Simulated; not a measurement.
One composition, many first guesses: Si(Me)4, drawn as C[Si](C)(C)C. Multiplicity 1 throughout.

Start A:

```xyz
17

C     -0.3936    -1.2147    -1.4191
Si     0.0002    -0.0025     0.0021
C     -0.0015     1.7854    -0.6678
C     -1.3247    -0.1623     1.3649
C      1.7204    -0.4096     0.7224
H     -1.3678    -1.0124    -1.8544
H     -0.3982    -2.2439    -1.0724
H      0.3413    -1.1429    -2.2155
H      0.2198     2.5022     0.1177
H     -0.9679     2.0490    -1.0874
H      0.7408     1.9176    -1.4493
H     -2.3147     0.0666     0.9818
H     -1.3584    -1.1680     1.7740
H     -1.1290     0.5176     2.1890
H      1.7582    -1.4221     1.1132
H      2.4953    -0.3231    -0.0337
H      1.9798     0.2633     1.5343
```
Charge 0, spin multiplicity 1.

The numbers are results of PBE0/def2-TZVP, restricted, not measurements.

|  | start | first stationary point | final structure | point group; torsions C1-Si2-C3-H9, C1-Si2-C4-H12 (°) | ΔE (kcal/mol) |
|---|---|---|---|---|---|
| A | torsions set: C1-Si2-C3-H9 = 180 deg, C1-Si2-C4-H12 = -60 deg | minimum | same bonds | Td; 180, -60 | 0.0 |
| B | torsions set: C1-Si2-C3-H9 = 90 deg, C1-Si2-C4-H12 = 90 deg | minimum | same bonds | Td; 60, 60 | 0.0 |
| C | flat 2D drawing taken as the geometry | minimum | same bonds | Td; 60, -60 | 0.0 |
| D | torsions set: C1-Si2-C3-H9 = -60 deg, C1-Si2-C4-H12 = 0 deg | first-order saddle (C3v, one methyl eclipsed; mode on H; against the end: another conformation, C–Si–C–H torsions 0/60° against 60°) | same bonds | Td; -60, -60 | 0.0 |
| E | reference geometry (rough xTB geometry) | minimum | same bonds | Td; -180, -60 | 0.0 |
| F | torsions set: C1-Si2-C3-H9 = 180 deg, C1-Si2-C4-H12 = 180 deg | minimum | same bonds | Td; 180, 180 | 0.0 |
| G | torsions set: C1-Si2-C3-H9 = 0 deg, C1-Si2-C4-H12 = -60 deg | first-order saddle (C3v, one methyl eclipsed; mode on H; against the end: another conformation, C–Si–C–H torsions 0/60° against 60°) | same bonds | Td; 60, -60 | 0.0 |

A symmetric start tends to keep its symmetry and may stop on a saddle point; such points were followed down their imaginary modes. ΔE is the electronic energy of the final structure above the lowest one found. Bonds are judged by distance (1.2 times the sum of covalent radii, 1.32 for bridging hydrogen, 1.5 where pieces are held stiffly; atoms across a flat four-ring of two O, N, S or halogen bridges, and doubly bridged s-block atoms, are not joined). A few starts can't show that the lowest structure is among them.
C: The run left the plane of its flat start without a push: numerical noise or an electronic solution of lower symmetry broke it.
